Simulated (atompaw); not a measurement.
## An all-electron radial function and its pseudo partner (Ac)

Columns: radius, all-electron u(r) and pseudo u(r) of the 6p shell (level -21.61 eV) of actinium in the configuration [Xe] 4f14 5d10 5f0 6s2 6p6 6d1 7s1.75 7p0; LDA (PW92), scalar-relativistic, PAW (atompaw) scheme, atompaw 4.2.0.5.

| r (bohr) | all-electron | pseudo |
| --- | --- | --- |
| 0.115 | -0.2092 | 0.0025 |
| 0.231 | 0.2235 | 0.0100 |
| 0.346 | 0.2024 | 0.0225 |
| 0.462 | -0.1630 | 0.0403 |
| 0.577 | -0.4087 | 0.0632 |
| 0.692 | -0.4296 | 0.0912 |
| 0.808 | -0.2827 | 0.1249 |
| 0.923 | -0.0577 | 0.1634 |
| 1.038 | 0.1811 | 0.2068 |
| 1.154 | 0.3971 | 0.2550 |
| 1.269 | 0.5695 | 0.3064 |
| 1.385 | 0.6971 | 0.3608 |
| 1.500 | 0.7803 | 0.4157 |
| 1.615 | 0.8265 | 0.4697 |
| 1.731 | 0.8426 | 0.5208 |
| 1.846 | 0.8351 | 0.5654 |
| 1.962 | 0.8102 | 0.6012 |
| 2.077 | 0.7734 | 0.6247 |
| 2.192 | 0.7288 | 0.6339 |
| 2.308 | 0.6790 | 0.6272 |
| 2.423 | 0.6276 | 0.6049 |
| 2.538 | 0.5760 | 0.5692 |
| 2.654 | 0.5250 | 0.5241 |
| 2.769 | 0.4765 | 0.4765 |
| 2.885 | 0.4303 | 0.4303 |
| 3.000 | 0.3875 | 0.3875 |

Q: How many radial nodes do the two functions have?

A: The all-electron 6p function has n − l − 1 = 4 (the table is too coarse to show those close to the nucleus); the pseudo-wave has 0, since the states of the same l below it are removed with the core.

Q: Is the pseudo-wave norm-conserving?

A: No, it belongs to a PAW set: the norm inside the radius is not constrained, and the difference is carried by the augmentation charge.

The atompaw run behind this took 14 s on one thread (processor not recorded).
